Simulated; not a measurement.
## Competing steps

Reactants: CH₅BFNS ([CH3][NH][B]([F])[SH]) (brackets give SMILES or just the links). Saddle points were found for several chosen steps; others may exist. Gas-phase electronic energies, without zero-point energy, by CCSD(T) at an estimated basis limit (MP2 extrapolated from triple and quadruple zeta, plus CCSD(T) − MP2 in triple zeta); the program, def2-TZVPP and QZVPP, frozen cores, on PBE0-D4/def2-TZVP structures. Extrapolation: Hartree–Fock as exp(−7.88 √X), correlation as X^−2.97. No counterpoise correction.

**Question.** Rank the steps by the energy of their saddle points, lowest first, and give each saddle's height above the lowest. (To be estimated.)
A. 1,2-elimination, to CH₅N ([CH3][NH2]) + BSF, still joined by a dative B–N bond (breaks or loosens B–N, H–S; forms H–N)
B. 1,2-elimination, to CH₃BFN ([CH3][N][B][F]) + H₂S (breaks or loosens B–S, H–N; forms H–S)

**Answer.** Computed: A (0.000 eV), B (1.131 eV). Heights count from the lowest.

The lowest of these saddles lies at 1.833 eV relative to the reactant.

**Question.** Does the lowest of these saddles lead to the lowest end structure (the products still in contact)? (A judgement: the text doesn't fix the answer.)

**Answer.** The calculation gives: Yes. Relative to the reactant, the ends lie at 0.887 (CH₅N ([CH3][NH2]) + BSF); 2.438 (CH₃BFN ([CH3][N][B][F]) + H₂S) eV.

The T1 diagnostic stays at or below 0.014.

For scale, one of the runs: CCSD(T)/def2-TZVPP, 236 basis functions, launched by `dft run in.yaml --threads 4 --pin off --events-out ev --progress --plain --max-ram 9574MiB`. The run took 2.2 min on 4 CPU threads of an Intel Xeon (shared host), with 4.5 GiB of host memory at its peak.
